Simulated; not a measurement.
The gradient vanishes at this geometry of [Br3Ge]+.

```xyz
4

Br     2.1973    -0.7842    -0.1311
Ge     0.2431    -0.0828     0.7420
Br    -1.7162    -0.9570    -0.2978
Br    -0.7243     1.8239    -0.3131
```
Charge +1, spin multiplicity 3.

A frequency calculation with PBE0/def2-TZVP, unrestricted follows. What does it show?

Minimum. Modes (cm⁻¹): 67, 87, 128, 212, 258, 339. At this level the state lies 2.03 eV above the end found at multiplicity 1. At this point <S²> = 2.01.
